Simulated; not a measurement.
Input (HF/def2-TZVP):

Input:
```yaml
crystal:
  periodic: [false, false, false]
  atoms:
    - {symbol: Hf, position_ang: [0.11165211, -0.07611599, 0.15421151]}
    - {symbol: O, position_ang: [0.89423775, 0.03190528, -1.41192347]}
    - {symbol: F, position_ang: [-1.68809485, 0.58056766, 0.02135096]}
basis:
  gaussian:
    orbitals: def2-TZVP
hamiltonian:
  xc: {name: HF}
magnetization: {spin_polarized: true, initial_magnetization: 1}
relax: {f_tol: 0.003, max_steps: 100}
```

Output:

```
Functional definition: HF
integrals: 0.03 GiB planned
879 factors; their error is unknown
mean field: 0.22 GiB planned
mean field evaluation 1: about -6029.0254 eV, gradient 4.9e1 eV
mean field evaluation 2: about -6018.8981 eV, gradient 7.3e1 eV
mean field evaluation 4: about -6038.8623 eV, gradient 3.2e0 eV
mean field evaluation 8: about -6038.9330 eV, gradient 2.5e-1 eV
mean field evaluation 16: about -6039.0554 eV, gradient 2.1e-5 eV
mean field evaluation 32: about -6034.7404 eV, gradient 2.1e1 eV
mean field evaluation 64: about -6036.5442 eV, gradient 1.2e0 eV
mean field evaluation 96: about -6037.0532 eV, gradient 2.1e0 eV
mean field evaluation 128: about -6036.5975 eV, gradient 1.4e0 eV
mean field evaluation 160: about -6036.4820 eV, gradient 3.0e0 eV
mean field evaluation 192: about -6035.9761 eV, gradient 2.7e0 eV
mean field evaluation 224: about -6035.2635 eV, gradient 2.7e0 eV
mean field evaluation 256: about -6038.8623 eV, gradient 3.2e0 eV
mean field -6039.05538108 eV, -221.9311918358 hartree, gradient 4.5e-5 eV, S^2 0.757419; 2 other end points of the search recorded, 0 dependent functions left out
the calculation of the forces begins
reference -6039.05538108 eV, -221.9311918358 hartree; 15, 14 occupied and 87, 88 virtual orbitals, 879 factors
relax step   1: F+E_penalty+E_count = -6039.05538108 eV  Δ(F+E_penalty+E_count) = +0.000e0 eV  max|allowed force component| = 1.439e0 eV/Å  Δτ_max = 0.0000 Å  (404 SCF iters, accepted)
these checks for a lower state are left out or cut short: starts, cluster_reference, orbital_swaps, neighbouring_geometries, increment
integrals: 0.03 GiB planned
879 factors; their error is unknown
mean field: 0.22 GiB planned
mean field -6039.08448277 eV, -221.9322613032 hartree, gradient 2.2e-5 eV, S^2 0.756237; 0 other end points of the search recorded, 0 dependent functions left out
the calculation of the forces begins
reference -6039.08448277 eV, -221.9322613032 hartree; 15, 14 occupied and 87, 88 virtual orbitals, 879 factors
relax step   2: F+E_penalty+E_count = -6039.08448277 eV  Δ(F+E_penalty+E_count) = -2.910e-2 eV  max|allowed force component| = 1.785e-1 eV/Å  Δτ_max = 0.0572 Å  (57 SCF iters, accepted)
these checks for a lower state are left out or cut short: starts, cluster_reference, orbital_swaps, neighbouring_geometries, increment
integrals: 0.03 GiB planned
879 factors; their error is unknown
mean field: 0.22 GiB planned
mean field evaluation 288: about -6039.0858 eV, gradient 2.8e-1 eV
mean field -6039.08590535 eV, -221.9323135822 hartree, gradient 2.4e-5 eV, S^2 0.756323; 0 other end points of the search recorded, 0 dependent functions left out
the calculation of the forces begins
reference -6039.08590535 eV, -221.9323135822 hartree; 15, 14 occupied and 87, 88 virtual orbitals, 879 factors
relax step   3: F+E_penalty+E_count = -6039.08590535 eV  Δ(F+E_penalty+E_count) = -1.423e-3 eV  max|allowed force component| = 8.229e-2 eV/Å  Δτ_max = 0.0095 Å  (52 SCF iters, accepted)
these checks for a lower state are left out or cut short: starts, cluster_reference, orbital_swaps, neighbouring_geometries, increment
integrals: 0.03 GiB planned
879 factors; their error is unknown
mean field: 0.22 GiB planned
mean field -6039.08602304 eV, -221.9323179074 hartree, gradient 1.8e-5 eV, S^2 0.756301; 0 other end points of the search recorded, 0 dependent functions left out
the calculation of the forces begins
reference -6039.08602304 eV, -221.9323179074 hartree; 15, 14 occupied and 87, 88 virtual orbitals, 879 factors
relax step   4: F+E_penalty+E_count = -6039.08602304 eV  Δ(F+E_penalty+E_count) = -1.177e-4 eV  max|allowed force component| = 1.070e-2 eV/Å  Δτ_max = 0.0023 Å  (57 SCF iters, accepted)
these checks for a lower state are left out or cut short: starts, cluster_reference, orbital_swaps, neighbouring_geometries, increment
integrals: 0.03 GiB planned
879 factors; their error is unknown
mean field: 0.22 GiB planned
mean field -6039.08602469 eV, -221.9323179679 hartree, gradient 1.8e-5 eV, S^2 0.756291; 0 other end points of the search recorded, 0 dependent functions left out
the calculation of the forces begins
reference -6039.08602469 eV, -221.9323179679 hartree; 15, 14 occupied and 87, 88 virtual orbitals, 879 factors
relax step   5: F+E_penalty+E_count = -6039.08602469 eV  Δ(F+E_penalty+E_count) = -1.648e-6 eV  max|allowed force component| = 1.040e-3 eV/Å  Δτ_max = 0.0004 Å  (59 SCF iters, accepted)
integrals: 0.03 GiB planned
879 factors; their error is unknown
mean field: 0.22 GiB planned
mean field evaluation 320: about -6038.9642 eV, gradient 2.3e-1 eV
mean field evaluation 352: about -6038.2667 eV, gradient 4.4e0 eV
mean field evaluation 384: about -6038.1140 eV, gradient 1.9e0 eV
mean field evaluation 416: about -6036.8476 eV, gradient 1.9e0 eV
mean field evaluation 448: about -6033.8230 eV, gradient 2.0e1 eV
mean field evaluation 480: about -6036.1768 eV, gradient 1.2e0 eV
mean field evaluation 512: about -6035.1792 eV, gradient 2.3e0 eV
mean field evaluation 544: about -6033.7949 eV, gradient 2.1e1 eV
mean field evaluation 576: about -6038.9642 eV, gradient 2.3e-1 eV
mean field -6039.08602469 eV, -221.9323179679 hartree, gradient 1.8e-5 eV, S^2 0.756291; 3 other end points of the search recorded, 0 dependent functions left out
the calculation of the forces begins
reference -6039.08602469 eV, -221.9323179679 hartree; 15, 14 occupied and 87, 88 virtual orbitals, 879 factors
Total energy: -6039.08602469 eV, -221.9323179679 hartree
Atom 0 at     0.098914    -0.061599     0.112549 Å, force     0.000231    -0.000307     0.000935 eV/Å
Atom 1 at     0.932455     0.016750    -1.404108 Å, force     0.000733    -0.000002    -0.001040 eV/Å
Atom 2 at    -1.713574     0.581205     0.055198 Å, force    -0.000964     0.000309     0.000105 eV/Å
Dipole moment:     0.083448    -0.252105     0.920744 e Å
```
